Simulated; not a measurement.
The plutonium ion Pu92+, 2 electrons, occupied as [He]. Calculated with a radial shooting solver on a logarithmic mesh with Libxc functionals: scalar-relativistic Kohn-Sham, r2SCAN, spin-polarised, spherical densities, finite nucleus; meta-GGA in the generalised Kohn-Sham scheme; Fermi nuclear charge, rms radius 5.8948 fm.

Normalised radial functions P(r) = r R(r), r in bohr:

r,1s
0.0009576,3.1308
0.001029,3.2786
0.001115,3.4490
0.001198,3.6076
0.001287,3.7713
0.001384,3.9398
0.001487,4.1130
0.001598,4.2906
0.001731,4.4928
0.00186,4.6786
0.001999,4.8677
0.002148,5.0594
0.002309,5.2531
0.002481,5.4481
0.002666,5.6434
0.002888,5.8597
0.003104,6.0525
0.003336,6.2421
0.003585,6.4272
0.003852,6.6063
0.00414,6.7777
0.004485,6.9568
0.004819,7.1057
0.005179,7.2409
0.005566,7.3602
0.005981,7.4612
0.006428,7.5417
0.006963,7.6043
0.007483,7.6338
0.008042,7.6358
0.008642,7.6081
0.009287,7.5488
0.009981,7.4564
0.01081,7.3134
0.01162,7.1475
0.01249,6.9462
0.01342,6.7100
0.01442,6.4398
0.0155,6.1376
0.01665,5.8058
0.01804,5.4067
0.01939,5.0247
0.02083,4.6260
0.02239,4.2163
0.02406,3.8015
0.02586,3.3878
0.02801,2.9373
0.0301,2.5466
0.03235,2.1760
0.03477,1.8305
0.03736,1.5142
0.04015,1.2301
0.04349,0.9544
0.04674,0.7430
0.05023,0.5654
0.05398,0.4200

1s: eigenvalue -136314 eV, 0 radial nodes, <r> = 0.0132 bohr, 90 % of the charge inside 0.0244 bohr.

Timing: the run behind this needed 0.03 s (wall time) on one thread (processor not recorded).
